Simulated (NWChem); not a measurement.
```json
[
 {"": "A", "SMILES": "[Cl][SbH][Cl]", "formula": "SbHCl2", "geometry optimised at": "PBE-D3(BJ)/def2-SVP"},
 {"": "B", "SMILES": "[Cd]([OH])[F]", "formula": "CdHOF", "geometry optimised at": "PBE0/def2-SVP"},
 {"": "C", "SMILES": "[F][Bi]([Br])[Br]", "formula": "BiBr2F", "geometry optimised at": "PBE-D3(BJ)/def2-SVP"},
 {"": "D", "SMILES": "[InH2][OH]", "formula": "InH3O", "geometry optimised at": "PBE0/def2-SVP"}
]
```

Question: Rank by dipole moment, lowest first, as NWChem gives it at MN15-L/def2-SVP; def2 core potentials past Kr. Flexible species stand in one conformer each, which need not be the lowest.

Answer: D (1.73 D), B (2.01 D), A (3.22 D), C (4.33 D)
